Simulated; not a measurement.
```yaml
crystal:
  periodic: [false, false, false]
  atoms:
    - {symbol: W, position_ang: [1.035131, -1.321262, -0.470307]}
    - {symbol: W, position_ang: [-0.756033, 0.158790, -1.609778]}
    - {symbol: W, position_ang: [0.486662, 0.943296, 0.577230]}
    - {symbol: W, position_ang: [-1.365222, -0.808015, 0.712696]}
    - {symbol: S, position_ang: [-0.104029, 2.335180, -1.229715]}
    - {symbol: S, position_ang: [-0.194839, -2.821747, 0.820795]}
    - {symbol: S, position_ang: [-2.938241, -0.370088, -0.931749]}
    - {symbol: S, position_ang: [0.793172, -1.166046, -2.769995]}
    - {symbol: S, position_ang: [1.473540, 0.547907, 2.740809]}
    - {symbol: S, position_ang: [1.569869, 2.501994, 2.160025]}
basis:
  gaussian: {orbitals: def2-TZVP, initial_orbitals: start.molden}
total_charge: 1
magnetization: {spin_polarized: true, initial_magnetization: 3}
hamiltonian: {xc: {name: CAM-B3LYP}, dispersion: d4}
scf: {omitted_lower_state_checks: [starts]}
output: {orbitals: {seedname: orbitals}}
```

The file start.molden holds the orbitals of an earlier run on this structure, at another level or in another basis.

```sh
$ dft run in.yaml --threads 4 --pin off --events-out ev --progress --plain --max-ram 6963MiB
```

Does this run fit into the memory that it is given?

No. It has 382 basis functions, and the program plans for 9 GiB where 7 GiB are given.

Timing: the CAM-B3LYP-D4/def2-TZVP single point behind this (10 atoms in its input) lasted 9.5 s of wall time on 4 threads of Arm Neoverse V1. The host was shared with other jobs. The program was a development build.
